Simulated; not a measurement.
Relaxation path of boric acid (multiplicity 3). Level of theory: PBE0/def2-TZVP, unrestricted.

```xyz
7

O     -1.2150    -0.9553    -0.0415
B     -0.0817    -0.2207    -0.0675
O     -0.1939     1.1408     0.1285
O      1.0781    -0.9066    -0.1031
H     -2.0395    -0.3816    -0.0052
H      0.6135     1.6677     0.1793
H      1.8386    -0.3443    -0.0903
```
Charge 0, spin multiplicity 3.

Energy above the end point at the optimiser's evaluations (trial steps that it rejected included):

(evaluation, kcal/mol): (1, 62.42); (4, 23.70); (7, 4.87); (9, 1.13); (12, 0.11); (15, 0.03); (18, 0.01); (21, 0.01); (24, 0.00); (26, 0.00); (29, 0.00); (32, 0.00)

Distances along the way (Å):

```json
[
 {"evaluation": "1", "H6–H7": "2.37", "O3–H6": "0.97"},
 {"evaluation": "7", "H6–H7": "1.99", "O3–H6": "2.34"},
 {"evaluation": "13", "H6–H7": "2.33", "O3–H6": "3.66"},
 {"evaluation": "19", "H6–H7": "2.57", "O3–H6": "4.07"},
 {"evaluation": "25", "H6–H7": "2.47", "O3–H6": "4.11"},
 {"evaluation": "32", "H6–H7": "2.46", "O3–H6": "4.08"}
]
```

Outcome: it ends as a complex of BH2O3 + H (closest contact H6···H7 2.5 Å); minimum of the loosely bound pieces (Cs). Which piece holds the spin is not read from the run. Distances between the pieces and their soft modes are only loosely converged. At this level the state lies 115.6 kcal/mol above the end found at multiplicity 1. <S²> = 2.00.
